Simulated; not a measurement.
`FCCCOCF` + H₂ → `CCCF` + `OCF`  (hydrogenolysis of a C–O bond)

Isolated molecules relaxed with PBE0-D4/def2-TZVP; ΔE leaves out vibrations. CCSD(T)/CBS adds triple-zeta CCSD(T) − MP2 to the extrapolated MP2 energy (def2 sets, frozen cores). This one scheme is used for every species. DFT in def2-TZVPP. B3LYP here is the variant with VWN-RPA as its local correlation; programs differ in this. Each species was taken in one conformer, which may not be the lowest.

`FCCCOCF`:

```xyz
15

F     1.241    0.804    2.301
C     1.438    0.839    0.927
C     0.984   -0.459    0.310
C    -0.501   -0.713    0.492
O    -1.317    0.306   -0.072
C    -1.616    0.169   -1.392
F    -0.545    0.518   -2.204
H     0.868    1.684    0.533
H     2.503    1.008    0.751
H     1.238   -0.443   -0.753
H     1.535   -1.287    0.768
H    -0.777   -1.683    0.059
H    -0.748   -0.731    1.554
H    -1.871   -0.867   -1.653
H    -2.431    0.857   -1.622
```

H₂:

Z-matrix (Å, degrees):
```
H
H 1 0.746
```

`CCCF`:

Z-matrix (Å, degrees):
```
C
C 1 1.519
H 1 1.091 2 110.8
H 1 1.092 2 111.2 3 -120.1
H 1 1.094 2 111.1 3 119.8
C 2 1.507 1 113.2 3 -59.2
H 2 1.095 1 110.4 3 62.7
H 2 1.096 1 110.4 3 -179.7
F 6 1.387 2 110.4 1 62.4
H 6 1.096 2 111.3 1 -56.6
H 6 1.094 2 111.5 1 -178.4
```

`OCF`:

Z-matrix (Å, degrees):
```
C
F 1 1.381
O 1 1.370 2 111.1
H 1 1.091 2 107.8 3 -117.4
H 1 1.096 2 106.3 3 123.2
H 3 0.962 1 109.3 2 70.7
```

Question: Is it downhill or uphill in electronic energy at CCSD(T)/CBS, and by how much? (Estimate.)

Answer: The calculation gave: Downhill: ΔE = -21.8 kcal/mol.

Question: What do these levels give: B3LYP-D4, B2PLYP, PBE, PBE0, B3LYP, HF/def2-TZVPP, CCSD(T)/def2-TZVPP, HF/def2-QZVPP, MP2/def2-QZVPP, SCS-MP2/def2-QZVPP, HF/CBS(def2), CCSD/CBS(def2)? (An estimate is asked.)

Answer: the program gave: B3LYP-D4 -21.0, B2PLYP -22.8, PBE -22.6, PBE0 -23.8, B3LYP -23.7, HF/def2-TZVPP -25.9, CCSD(T)/def2-TZVPP -21.4, HF/def2-QZVPP -25.9, MP2/def2-QZVPP -21.9, SCS-MP2/def2-QZVPP -22.3, HF/CBS(def2) -26.0, CCSD/CBS(def2) -23.0 kcal/mol.

Largest T1 diagnostic among the species: 0.011.

In def2-TZVPP, CCSD(T) changes the Hartree–Fock value by +4.5 kcal/mol (the triples alone add +1.2 kcal/mol) and MP2 changes it by +4.2 kcal/mol. From PBE to PBE0 (25 % exact exchange), in def2-TZVPP and without D4, ΔE moves by −1.1 kcal/mol.

Wall-clock times of runs on species here (2 to 15 atoms): CCSD(T)/def2-QZVPP single point, 0.15 s on 2 threads; B3LYP-D4/def2-TZVPP single point (4 runs), 0.1 to 3.1 s each on 2 to 4 threads, plus one NVIDIA H100 GPU for one of the runs; CCSD(T)/def2-TZVPP single point (4 runs), 0.1 to 36 s each on 2 to 4 threads, plus one NVIDIA H100 GPU for one of the runs; PBE0-D4/def2-TZVP vibrational analysis (3 runs), 0.15 to 71 s each on 2 to 4 threads. They ran on AMD EPYC 7R13 or Intel Xeon Platinum 8175M (where recorded). Some hosts and some GPUs were shared, so the times are rough. The program was a development build.
